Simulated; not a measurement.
The structure below was handed to an optimiser as a first guess. Ti2H8, start arrangement: two intended bridges, planar ring.

```xyz
10

Ti     0.0000     0.0000    -1.4325
Ti     0.0000     0.0000     1.4325
H      1.6541     0.0000    -2.3875
H     -0.8271     1.4325    -2.3875
H     -0.8271    -1.4325    -2.3875
H      1.6541     0.0000     2.3875
H     -0.8271     1.4325     2.3875
H     -0.8271    -1.4325     2.3875
H      1.4843     0.0000     0.0000
H     -1.4843     0.0000     0.0000
```
Charge 0, spin multiplicity 1.

Level of theory: PBE0-D3(BJ)/def2-TZVP, restricted as run.

After 9 energy evaluations the energy has fallen by 64.0 kcal/mol and the network of the start is kept, and the end is three-dimensional, 11 bonds (2 H with 2 neighbours, 2 Ti with 6 neighbours). The end point (C2v): probably a shallow saddle point (36i cm⁻¹; another run reaches a lower structure with the same bonds).

Final geometry:
```xyz
10

Ti    -0.1005     0.0000    -1.5124
Ti    -0.1005     0.0000     1.5124
H      1.5600     0.0000    -1.7591
H     -0.6722     1.4276    -2.2319
H     -0.6722    -1.4276    -2.2319
H      1.5600     0.0000     1.7591
H     -0.6722     1.4276     2.2319
H     -0.6722    -1.4276     2.2319
H      0.9197     0.0000     0.0000
H     -1.1502     0.0000     0.0000
```

Another start of this set ends 12.3 kcal/mol lower at this level (three-dimensional, 12 bonds (3 H with 2 neighbours, 1 Ti with 6 neighbours, 1 Ti with 7 neighbours); Cs). Bonds are judged by distance (1.2 times the sum of covalent radii, 1.32 for bridging hydrogen, 1.5 where pieces are held stiffly; atoms across a flat four-ring of two O, N, S or halogen bridges, and doubly bridged s-block atoms, are not joined).
